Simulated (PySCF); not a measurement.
Input for PySCF:
```python
from pyscf import gto, scf, dft

mol = gto.M(
    atom='''
B     0.77176572   -0.38326126   -0.00712341
N    -0.50098332    0.12964714    0.00508320
H     1.71461686    0.31236266   -0.02031081
H    -0.72292847    1.12140556    0.00373476
H    -1.34363377   -0.42499191    0.01661071
''',
    basis='def2-svp',
    spin=1,
    verbose=4,
)

mf = dft.UKS(mol)
mf.xc = 'tpss'
mf.kernel()
mf.analyze()
```

Problem. What HOMO energy does TPSS/def2-SVP (PySCF) give?

Solution. -4.31 eV

Problem. Predict the dipole moment from TPSS/def2-SVP.

Solution. 2.56 D

Problem. What <S^2> does TPSS/def2-SVP give?

Solution. 0.754

Problem. Predict the total energy from TPSS/def2-SVP.

Solution. -81.3179 Eh

Problem. Estimate the nuclear repulsion energy that TPSS/def2-SVP returns for this input.

Solution. 27.9273 Eh

These values belong to the state on which the SCF converged, which isn't shown to be the lowest.
